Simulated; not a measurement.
Polarisabilities and homonuclear dispersion coefficients (atomic units). All-electron calculation, scalar-relativistic Kohn-Sham, PBE, spin-polarised, spherical densities, finite nucleus; open shells are filled with parallel spins first (spin-orbit coupling, left out, can overturn this in heavy ions); Fermi nuclear charge, rms radius of each element as measured or else 0.836 A^(1/3) + 0.57 fm. Program: a radial shooting solver on a logarithmic mesh with Libxc functionals. Response by self-consistent Sternheimer equations with the Hartree and adiabatic LDA kernel, the relativistic mass of each level held fixed and spin-orbit coupling left out. For heavy and open-shell atoms this level of theory can miss by tens of per cent. "Uncoupled" leaves out the induced potential. Quadrupole and octupole values are given only where no p, d or f shell is open.

| species | configuration | alpha1 (bohr^3) | alpha1, uncoupled | alpha2 (bohr^5) | alpha3 (bohr^7) | C6 | C8 | recommended alpha1 |
|---|---|---|---|---|---|---|---|---|
| Mn | [Ar] 3d5 4s2 | 68.99 | 124.1 | - | - | 646.2 | - | 68 +/- 9 |
| Lu+ | [Xe] 4f14 6s2 | 57.74 | 103.1 | 922.2 | 8666 | 569.3 | 36020 | - |
| Eu2+ | [Xe] 4f7 | 9.819 | 21.97 | - | - | 54.24 | - | - |
| Gd | [Xe] 4f7 5d1 6s2 | 147.2 | 291.4 | - | - | 2251 | - | 158 +/- 20 |
| Tl3+ | [Xe] 4f14 5d10 | 5.369 | 8.665 | 21.15 | 81.66 | 31.48 | 458.8 | - |

Recommended values: Schwerdtfeger and Nagle, table of static dipole polarisabilities (2023 update), measured or computed.

Cost: 5 timed runs behind this took 2.7 to 6.5 s of wall time each (median 3.1 s), on one thread (processor not recorded).
